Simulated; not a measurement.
All-electron atom: neutral tennessine in [Rn] 5f14 6d8 7s2 7p5 6f2 (a chosen configuration; the ground configuration is not known).

Method: Dirac Kohn-Sham, exchange-only PBE, spin-unpolarised, spherical densities, finite nucleus; open shells are shared between the two j in proportion to 2j + 1; Fermi nuclear charge, rms radius 6.13 fm (estimated from 0.836 A^(1/3) + 0.57 fm); computed with a radial shooting solver on a logarithmic mesh with Libxc functionals.

Energy parts (hartree):
| part | energy |
|---|---|
| total | -53516.1479 |
| kinetic | 80794.9108 |
| electron-nucleus | -152179.9849 |
| Hartree | 18631.3433 |
| exchange | -762.4171 |

Orbitals (lengths in bohr, moments of r in powers of bohr; <r^-3> diverges for s and p1/2; r(90%) holds 90 % of the orbital's charge):
\begin{tabular}{lrrrrr}
orbital & occ. & eigenvalue (hartree) & <r> & <r^-3> & r(90%) \\ \hline
1s1/2 & 2 & -7945.980 & 0.008990 & - & 0.0173 \\
2s1/2 & 2 & -1652.262 & 0.03680 & - & 0.0600 \\
2p1/2 & 2 & -1618.902 & 0.02801 & - & 0.0499 \\
2p3/2 & 4 & -1103.434 & 0.04237 & 88090 & 0.0692 \\
3s1/2 & 2 & -448.2034 & 0.09839 & - & 0.147 \\
3p1/2 & 2 & -430.0715 & 0.09029 & - & 0.139 \\
3p3/2 & 4 & -304.4479 & 0.1159 & 24490 & 0.174 \\
3d3/2 & 4 & -274.2817 & 0.09851 & 4452 & 0.154 \\
3d5/2 & 6 & -254.1503 & 0.1053 & 2837 & 0.162 \\
4s1/2 & 2 & -131.7338 & 0.2113 & - & 0.304 \\
4p1/2 & 2 & -122.4261 & 0.2060 & - & 0.300 \\
4p3/2 & 4 & -86.09607 & 0.2522 & 7336 & 0.364 \\
4d3/2 & 4 & -71.26481 & 0.2430 & 1316 & 0.359 \\
4d5/2 & 6 & -65.71375 & 0.2549 & 805.4 & 0.375 \\
4f5/2 & 6 & -46.32261 & 0.2337 & 222.3 & 0.355 \\
4f7/2 & 8 & -44.66552 & 0.2392 & 199.3 & 0.362 \\
5s1/2 & 2 & -36.49650 & 0.4150 & - & 0.584 \\
5p1/2 & 2 & -32.17011 & 0.4190 & - & 0.594 \\
5p3/2 & 4 & -21.41953 & 0.5071 & 2168 & 0.717 \\
5d3/2 & 4 & -15.02757 & 0.5306 & 357.2 & 0.762 \\
5d5/2 & 6 & -13.55969 & 0.5554 & 213.9 & 0.798 \\
5f5/2 & 6 & -5.90402 & 0.6191 & 46.63 & 0.922 \\
5f7/2 & 8 & -5.56700 & 0.6333 & 41.16 & 0.943 \\
6s1/2 & 2 & -8.11760 & 0.8231 & - & 1.15 \\
6p1/2 & 2 & -6.43366 & 0.8643 & - & 1.22 \\
6p3/2 & 4 & -3.88564 & 1.071 & 489.6 & 1.51 \\
6d3/2 & 3.2 & -1.82282 & 1.272 & 61.66 & 1.84 \\
6d5/2 & 4.8 & -1.57570 & 1.347 & 35.56 & 1.95 \\
6f5/2 & 0.857143 & -0.00987 & 8.712 & 0.3618 & 16.6 \\
6f7/2 & 1.14286 & -0.00795 & 10.78 & 0.1870 & 19.9 \\
7s1/2 & 2 & -1.33254 & 1.793 & - & 2.54 \\
7p1/2 & 1.66667 & -0.86484 & 2.026 & - & 2.90 \\
7p3/2 & 3.33333 & -0.47675 & 2.660 & 67.90 & 3.85 \\
7d3/2 & 0 & -0.11248 & 4.420 & 3.626 & 6.73 \\
7d5/2 & 0 & -0.09841 & 4.767 & 1.975 & 7.26 \\
\end{tabular}

The highest occupied level is 6f7/2 at -0.216 eV. The configuration is held as typed, so some empty levels lie below it. Summed over all electrons, <r^2> = 357.8 bohr^2, which gives a Langevin (diamagnetic) susceptibility term of -283 x 10^-6 cm^3/mol. The density falls to 0.001 e/bohr^3 at r = 4.75 bohr. The electron density at the nucleus is 5.551e+07 e/bohr^3.

The calculation behind this took 0.39 s on one thread (processor not recorded).
